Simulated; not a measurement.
C6H5O (SMILES Oc1c[c]ccc1), doublet (typed; the unrestricted solution is spin-contaminated), geometry from GFN2-xTB. Base run: HF/def2-SVP.

The program was given this input:
Input:
```yaml
crystal:
  periodic: [false, false, false]
  atoms:
    - {symbol: O, position_ang: [-2.26745109, 0.04900751, -0.04407530]}
    - {symbol: C, position_ang: [-0.90878131, 0.00479194, -0.01862883]}
    - {symbol: C, position_ang: [-0.28778686, -1.24945281, -0.08708222]}
    - {symbol: C, position_ang: [1.07058195, -1.27637353, -0.06051965]}
    - {symbol: C, position_ang: [1.88638811, -0.18568950, 0.02726349]}
    - {symbol: C, position_ang: [1.25874993, 1.05531763, 0.09471935]}
    - {symbol: C, position_ang: [-0.12137824, 1.14673295, 0.07188874]}
    - {symbol: H, position_ang: [-2.56875278, 0.96399006, 0.00902401]}
    - {symbol: H, position_ang: [-0.89964724, -2.13451201, -0.15727072]}
    - {symbol: H, position_ang: [2.96166543, -0.26373796, 0.04460819]}
    - {symbol: H, position_ang: [1.85681909, 1.95241617, 0.16540174]}
    - {symbol: H, position_ang: [-0.59711732, 2.11782365, 0.12499382]}
basis:
  gaussian:
    orbitals: def2-SVP
hamiltonian:
  xc: hf
magnetization: {spin_polarized: true, initial_magnetization: 1}
```

The base run was repeated with changes; each row names its change, and settings that it needs were set with it.

```
change                                                            ΔE vs base (kcal/mol)
----------------------------------------------------------------  ---------------------
base                                                                              0.000
accuracy = high                                                                  -0.003
fitting.mean_field = def2-universal-JKFIT                                         0.128
nuclear_model = gaussian                                                          0.019
point_charge = charge:1.0 position_ang:5.245, 2.7921, 1.2228                       0.86
point_charge = charge:0.5 position_ang:-5.6228, 1.4266, 0.3512                     1.47
lower_state_search = light                                                        0.000
lower_state_search = full                                                         0.000
lower_state_search = off                                                          0.000
fitting.mean_field = cc-pVTZ-JKFIT                                                0.056
point_charge = charge:-1.0 position_ang:-4.0741, -3.7224, 1.3542                   2.11
```
